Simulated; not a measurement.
Species: Mc. Configuration: [Rn] 5f14 6d8 7s2 7p5 (a chosen configuration; the ground configuration is not known).

All-electron calculation, Dirac Kohn-Sham, BLYP, spin-unpolarised, spherical densities, point nucleus; open shells are shared between the two j in proportion to 2j + 1. Program: a radial shooting solver on a logarithmic mesh with Libxc functionals.

Energy parts (eV):
total: -1393873.79
kinetic: 2131929.73
electron-nucleus: -3994120.62
Hartree: 488719.87
exchange-correlation: -20402.77

Orbitals (lengths in bohr, moments of r in powers of bohr; <r^-3> diverges for s and p1/2; r(90%) holds 90 % of the orbital's charge):
\begin{tabular}{lrrrrrr}
orbital & occ. & eigenvalue (eV) & <r^-3> & r(90%) & <r> & <r^2> \\ \hline
1s1/2 & 2 & -208225.5 & - & 0.0177 & 0.009182 & 0.0001248 \\
2s1/2 & 2 & -42930.32 & - & 0.0615 & 0.03775 & 0.001769 \\
2p1/2 & 2 & -41567.95 & - & 0.0517 & 0.02917 & 0.001134 \\
2p3/2 & 4 & -28805.65 & 82200 & 0.0706 & 0.04325 & 0.002289 \\
3s1/2 & 2 & -11572.71 & - & 0.151 & 0.1009 & 0.01185 \\
3p1/2 & 2 & -10981.25 & - & 0.144 & 0.09337 & 0.01037 \\
3p3/2 & 4 & -7876.545 & 22650 & 0.178 & 0.1185 & 0.01639 \\
3d3/2 & 4 & -7078.934 & 4111 & 0.157 & 0.1008 & 0.01195 \\
3d5/2 & 6 & -6573.480 & 2666 & 0.166 & 0.1075 & 0.01345 \\
4s1/2 & 2 & -3359.655 & - & 0.312 & 0.2169 & 0.05339 \\
4p1/2 & 2 & -3082.786 & - & 0.310 & 0.2129 & 0.05193 \\
4p3/2 & 4 & -2190.108 & 6725 & 0.373 & 0.2584 & 0.07597 \\
4d3/2 & 4 & -1799.765 & 1201 & 0.368 & 0.2495 & 0.07174 \\
4d5/2 & 6 & -1661.745 & 748.8 & 0.384 & 0.2612 & 0.07839 \\
4f5/2 & 6 & -1150.515 & 205.5 & 0.365 & 0.2401 & 0.06647 \\
4f7/2 & 8 & -1109.549 & 185.0 & 0.372 & 0.2456 & 0.06937 \\
5s1/2 & 2 & -905.5755 & - & 0.602 & 0.4274 & 0.2047 \\
5p1/2 & 2 & -783.2652 & - & 0.616 & 0.4346 & 0.2125 \\
5p3/2 & 4 & -522.4859 & 1958 & 0.739 & 0.5225 & 0.3064 \\
5d3/2 & 4 & -356.1906 & 319.0 & 0.790 & 0.5490 & 0.3414 \\
5d5/2 & 6 & -320.4467 & 194.6 & 0.825 & 0.5741 & 0.3731 \\
6s1/2 & 2 & -185.3969 & - & 1.20 & 0.8575 & 0.8185 \\
6p1/2 & 2 & -140.2422 & - & 1.29 & 0.9102 & 0.9252 \\
5f5/2 & 6 & -122.5115 & 41.15 & 0.971 & 0.6498 & 0.4883 \\
5f7/2 & 8 & -114.5707 & 36.43 & 0.994 & 0.6649 & 0.5113 \\
6p3/2 & 4 & -81.3751 & 417.9 & 1.60 & 1.127 & 1.418 \\
6d3/2 & 3.2 & -30.4198 & 49.02 & 2.01 & 1.378 & 2.155 \\
6d5/2 & 4.8 & -25.0971 & 28.43 & 2.15 & 1.466 & 2.445 \\
7s1/2 & 2 & -22.3438 & - & 2.81 & 1.963 & 4.313 \\
7p1/2 & 1.66667 & -11.3920 & - & 3.40 & 2.322 & 6.109 \\
7p3/2 & 3.33333 & -4.6117 & 39.70 & 4.87 & 3.247 & 12.11 \\
\end{tabular}

The highest occupied level is 7p3/2 at -4.612 eV. Summed over all electrons, <r^2> = 102.1 bohr^2, which gives a Langevin (diamagnetic) susceptibility term of -80.9 x 10^-6 cm^3/mol. The density falls to 0.001 e/bohr^3 at r = 5.01 bohr.

The run behind this needed 0.32 s of wall time on one thread of Arm Neoverse N1. The host was shared with other jobs.
